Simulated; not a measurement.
The multiplicity was assumed; other spin states weren't computed.

Species: Zn2O2 cluster started as a rhombus (charge 0, multiplicity 1).

These are the program with PBE0-D3(BJ)/def2-SVP values and carry that method's errors. No frequencies were computed at this level.

Input:
```yaml
crystal:
  periodic: [false, false, false]
  atoms:
    - { symbol: Zn, position_ang: [1.219217, 0.004658, 0.00637] }
    - { symbol: O, position_ang: [-0.005259, 1.359233, 0.00069] }
    - { symbol: Zn, position_ang: [-1.21901, -0.004651, -0.006262] }
    - { symbol: O, position_ang: [0.005152, -1.359339, -0.000698] }
basis:
  gaussian: { orbitals: def2-svp }
hamiltonian:
  xc: pbe0
  dispersion: d3bj
relax:
  max_steps: 150
  f_tol: 0.02
scf:
  lower_state_search: light
```

Output:

```
Functional definition: PBE0
913 factors; integrals over basis functions are off by at most 2.2e-4 eV
mean field evaluation 1: about -100878.6957 eV, gradient 9.5e1 eV
mean field evaluation 2: about -100724.2759 eV, gradient 2.4e2 eV
mean field evaluation 4: about -100895.3704 eV, gradient 2.2e1 eV
mean field evaluation 8: about -100896.0424 eV, gradient 4.2e-1 eV
mean field evaluation 16: about -100896.0431 eV, gradient 1.6e-4 eV
mean field -100896.04310802 eV, -3707.8611944254 hartree, gradient 1.6e-5 eV, S^2 0.000000; 0 other end points of the search recorded, 0 dependent functions left out
reference -100896.04315093 eV, -3707.8611960023 hartree; 38, 38 occupied and 52, 52 virtual orbitals, 913 factors
relax step   1: F+E_penalty+E_count = -100896.11461653 eV  Δ(F+E_penalty+E_count) = +0.000e0 eV  max|allowed force component| = 2.221e0 eV/Å  Δτ_max = 0.0000 Å  (32 SCF iters, accepted)
these checks for a lower state are left out or cut short: starts, cluster_reference, orbital_swaps, neighbouring_geometries, increment
913 factors; integrals over basis functions are off by at most 2.2e-4 eV
mean field -100896.28958150 eV, -3707.8702521588 hartree, gradient 2.6e-5 eV, S^2 0.000000; 0 other end points of the search recorded, 0 dependent functions left out
reference -100896.28962352 eV, -3707.8702537031 hartree; 38, 38 occupied and 52, 52 virtual orbitals, 913 factors
relax step   2: F+E_penalty+E_count = -100896.36090333 eV  Δ(F+E_penalty+E_count) = -2.463e-1 eV  max|allowed force component| = 6.659e-1 eV/Å  Δτ_max = 0.0868 Å  (35 SCF iters, accepted)
these checks for a lower state are left out or cut short: starts, cluster_reference, orbital_swaps, neighbouring_geometries, increment
913 factors; integrals over basis functions are off by at most 2.3e-4 eV
mean field evaluation 32: about -100896.2916 eV, gradient 1.6e-5 eV
mean field -100896.29162339 eV, -3707.8703271968 hartree, gradient 1.6e-5 eV, S^2 0.000000; 0 other end points of the search recorded, 0 dependent functions left out
reference -100896.29166522 eV, -3707.8703287339 hartree; 38, 38 occupied and 52, 52 virtual orbitals, 913 factors
relax step   3: F+E_penalty+E_count = -100896.36276503 eV  Δ(F+E_penalty+E_count) = -1.862e-3 eV  max|allowed force component| = 5.996e-1 eV/Å  Δτ_max = 0.0409 Å  (38 SCF iters, accepted)
these checks for a lower state are left out or cut short: starts, cluster_reference, orbital_swaps, neighbouring_geometries, increment
913 factors; integrals over basis functions are off by at most 2.3e-4 eV
mean field -100896.30757180 eV, -3707.8709132899 hartree, gradient 1.9e-5 eV, S^2 0.000000; 0 other end points of the search recorded, 0 dependent functions left out
reference -100896.30761363 eV, -3707.8709148271 hartree; 38, 38 occupied and 52, 52 virtual orbitals, 913 factors
relax step   4: F+E_penalty+E_count = -100896.37879144 eV  Δ(F+E_penalty+E_count) = -1.603e-2 eV  max|allowed force component| = 1.583e-2 eV/Å  Δτ_max = 0.0162 Å  (37 SCF iters, accepted)
913 factors; integrals over basis functions are off by at most 2.3e-4 eV
mean field -100896.30757180 eV, -3707.8709132899 hartree, gradient 1.9e-5 eV, S^2 0.000000; 1 other end points of the search recorded, 0 dependent functions left out
reference -100896.30761363 eV, -3707.8709148271 hartree; 38, 38 occupied and 52, 52 virtual orbitals, 913 factors
Total energy: -100896.37883327 eV, -3707.8735321006 hartree
Atom 0 at     1.158886     0.004407     0.006027 Å, force    -0.015830    -0.000085    -0.000073 eV/Å
Atom 1 at    -0.005614     1.473960     0.000780 Å, force    -0.000031     0.009481    -0.000004 eV/Å
Atom 2 at    -1.158835    -0.004456    -0.005981 Å, force     0.015795     0.000068     0.000091 eV/Å
Atom 3 at     0.005664    -1.474010    -0.000726 Å, force     0.000067    -0.009463    -0.000014 eV/Å
Dipole moment:     0.000002     0.000001    -0.000005 e Å
```

Cost: roughly 22 core-seconds.
